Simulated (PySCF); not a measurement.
Input for PySCF:
```python
from pyscf import gto, scf, dft

mol = gto.Mole()
mol.atom = '''
    C    -1.23253040   -1.43281137    0.24172316
    Si   -2.27798321   -0.07651055   -0.50124435
    C    -3.71451131    0.59274112    0.52516483
    C    -2.14443084    0.34404607   -2.33953846
    Te   -0.05801472    0.30814672    0.93983490
    Si    2.10207487   -0.21211572   -0.48647625
    C     3.21014129    1.28286990   -0.10701532
    C     2.72570880   -1.86185139    0.23039249
    C     1.61029690   -0.33652958   -2.32602879
    H    -1.63364569   -1.99652459    1.07085050
    H    -0.66858775   -2.07000288   -0.42224618
    H    -4.63997485    0.08408347    0.26788127
    H    -3.86642618    1.65512570    0.34811625
    H    -3.54192640    0.45088036    1.58969061
    H    -3.05435072    0.04554822   -2.85252663
    H    -1.31360105   -0.16577687   -2.81797022
    H    -2.02126242    1.41329310   -2.49285104
    H     3.36988720    1.39775160    0.96170581
    H     4.18407789    1.16570086   -0.57194258
    H     2.78027050    2.20906536   -0.47890609
    H     2.92868260   -1.77531802    1.29500707
    H     3.64698099   -2.17065824   -0.25479088
    H     2.00408390   -2.66392371    0.09721764
    H     0.93863989   -1.16892432   -2.51696057
    H     1.14113824    0.57578754   -2.68377422
    H     2.49744949   -0.49975736   -2.93001411
'''
mol.basis = 'sto-3g'
mol.charge = 1
mol.spin = 2
mol.verbose = 4
mol.build()

mf = dft.UKS(mol)
mf.xc = 'camb3lyp'
mf.kernel()
```

Question: What does this run give for the Mulliken (on the basis functions themselves) charges in atom order, number of basis functions, total energy, <S^2>?

Answer: 
| Item | Result |
|---|---|
| Mulliken (on the basis functions themselves) charges in atom order | C1 -0.41, Si2 0.63, C3 -0.39, C4 -0.40, Te5 0.34, Si6 0.74, C7 -0.40, C8 -0.40, C9 -0.40, H10 0.12, H11 0.09, H12 0.10, H13 0.10, H14 0.09, H15 0.11, H16 0.09, H17 0.10, H18 0.10, H19 0.11, H20 0.10, H21 0.09, H22 0.11, H23 0.09, H24 0.09, H25 0.09, H26 0.11 |
| number of basis functions | 92 |
| total energy | -7357.3543 Eh |
| <S^2> | 2.007 |

These values belong to the state on which the SCF converged, which isn't shown to be the lowest.
